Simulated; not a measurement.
Reactions of C2H10AlBSi, SMILES `B[C](C)([AlH2])[SiH3]`.

Program: an electronic-structure code. Geometries: PBE0-D4/def2-TZVP. ΔE: electronic, gas phase. CCSD(T)/CBS adds triple-zeta CCSD(T) − MP2 to the extrapolated MP2 energy (def2 sets, frozen cores). This one scheme is used for every species. DFT in def2-TZVPP. Each species was taken in one conformer, which may not be the lowest. Close contacts that the SMILES don't draw, and that count in the energies: H···Al 2.01 Å in `B[C](C)([AlH2])[SiH3]`.

```tsv
reaction	CCSD(T)/CBS(def2) (kcal/mol)
`B[C](C)([AlH2])[SiH3]` + `C[SiH](N)[SiH2]O` → `B[SiH2][SiH](C)N` + `C[C](O)([AlH2])[SiH3]`	?
`B[C](C)([AlH2])[SiH3]` + H₂O → `C[C](O)([AlH2])[SiH3]` + BH₃	44.8
`B[C](C)([AlH2])[SiH3]` + `OC[SiH2]Cl` → `BC[SiH2]Cl` + `C[C](O)([AlH2])[SiH3]`	10.9
`B[C](C)([AlH2])[SiH3]` + `[CH3][Al]([OH])[F]` → `[CH3][Al]([OH])[AlH2]` + `BC(C)(F)[SiH3]`	82.8
`B[C](C)([AlH2])[SiH3]` + `C#CO` → `BC#C` + `C[C](O)([AlH2])[SiH3]`	5.6
```

Fill in the missing values. (Best estimate.)

The calculation gave: `B[C](C)([AlH2])[SiH3]` + `C[SiH](N)[SiH2]O` → `B[SiH2][SiH](C)N` + `C[C](O)([AlH2])[SiH3]`: +64.6 kcal/mol.

Largest T1 diagnostic: 0.014, for `BC#C`.

Wall times of runs on species here (3 to 15 atoms): PBE0-D4/def2-TZVPP single point (13 runs), 0.2 to 4.9 s each; PBE0-D4/def2-TZVP vibrational analysis (10 runs), 0.8 s to 3.5 min each. They ran on 2 to 4 threads of various AMD EPYC, Arm Neoverse and Intel Xeon processors (where recorded). Some hosts were shared, so the times are rough. The program was a development build.
